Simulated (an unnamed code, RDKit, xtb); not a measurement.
System: C₇H₁₂ (charge 0, singlet). SMILES: C=C1CCCCC1

Atoms: C1, C2, C3, C4, C5, C6, C7, H8, H9, H10, H11, H12, H13, H14, H15, H16, H17, H18, H19. Bonds: C1-C2, C1-H8, C1-H9, C2-C3, C2-C7, C3-C4, C3-H10, C3-H11, C4-C5, C4-H12, C4-H13, C5-C6, C5-H14, C5-H15, C6-C7, C6-H16, C6-H17, C7-H18, C7-H19.

Optimised bond lengths (Å) and angles (degrees) at several levels: GFN-FF with xtb; MMFF94 with RDKit; UFF with RDKit; GFN1-xTB with xtb; GFN2-xTB with xtb; B3LYP-D3(BJ)/def2-TZVP with the unnamed code.

```
coordinate  GFN-FF  MMFF94    UFF  GFN1-xTB  GFN2-xTB  B3LYP-D3(BJ)/def2-TZVP
----------  ------  ------  -----  --------  --------  ----------------------
C1-C2        1.323   1.342  1.341     1.326     1.322                   1.329
C1-H8        1.072   1.086  1.086     1.082     1.077                   1.083
C2-C3        1.505   1.508  1.511     1.506     1.501                   1.505
C3-C4        1.544   1.529  1.533     1.535     1.531                   1.536
C3-H10       1.097   1.096  1.112     1.094     1.091                   1.091
C3-H11       1.097   1.097  1.111     1.096     1.094                   1.097
C4-C5        1.542   1.529  1.535     1.530     1.525                   1.529
C4-H12       1.097   1.098  1.112     1.095     1.093                   1.095
C2-C1-H8     121.3   121.5  121.0     122.1     121.9                   121.5
H8-C1-H9     117.3   117.0  118.1     115.8     116.2                   117.0
C1-C2-C3     121.8   122.6  120.6     122.9     123.2                   122.9
C3-C2-C7     116.4   114.9  118.3     114.2     113.6                   114.2
C2-C3-C4     111.1   110.8  110.6     110.0     109.9                   111.1
```
